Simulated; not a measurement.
Calculated with an electronic-structure code (gas phase, PBE0-D4/def2-TZVP geometries, no zero-point term in ΔE). CCSD(T)/CBS is the MP2 limit (def2-TZVPP, def2-QZVPP) plus CCSD(T) − MP2 in def2-TZVPP, frozen cores. This one scheme is used for every species. DFT in def2-TZVPP. One conformer a species, not always the lowest.

Reaction (substitution at a C–C bond): `C[C](=N)[AlH2]` + `OCS` → `COCS` + `N=[CH][AlH2]`

Question: Is it downhill or uphill in electronic energy at CCSD(T)/CBS, and by how much? (Best estimate.)

Answer: The calculation gave: Uphill: ΔE = +12.6 kcal/mol.

Question: What do these levels give: ωB97X-V, r2SCAN, PBE0, CCSD(T)/def2-TZVPP, HF/def2-QZVPP, CCSD/CBS(def2)? (Estimate.)

Answer: Computed: ωB97X-V 11.5, r2SCAN 12.4, PBE0 12.9, CCSD(T)/def2-TZVPP 11.6, HF/def2-QZVPP 10.2, CCSD/CBS(def2) 12.5 kcal/mol.

Largest T1 diagnostic among the species: 0.012.

In def2-TZVPP, CCSD(T) changes the Hartree–Fock value by +1.6 kcal/mol (the triples alone add +0.1 kcal/mol) and MP2 changes it by +3.0 kcal/mol.

Wall-clock times of runs on species here: PBE0-D4/def2-TZVP vibrational analysis (3 runs), 35 s to 2.7 min each. They ran on 2 threads of various Arm Neoverse and Intel Xeon processors. Shared hosts; development build.
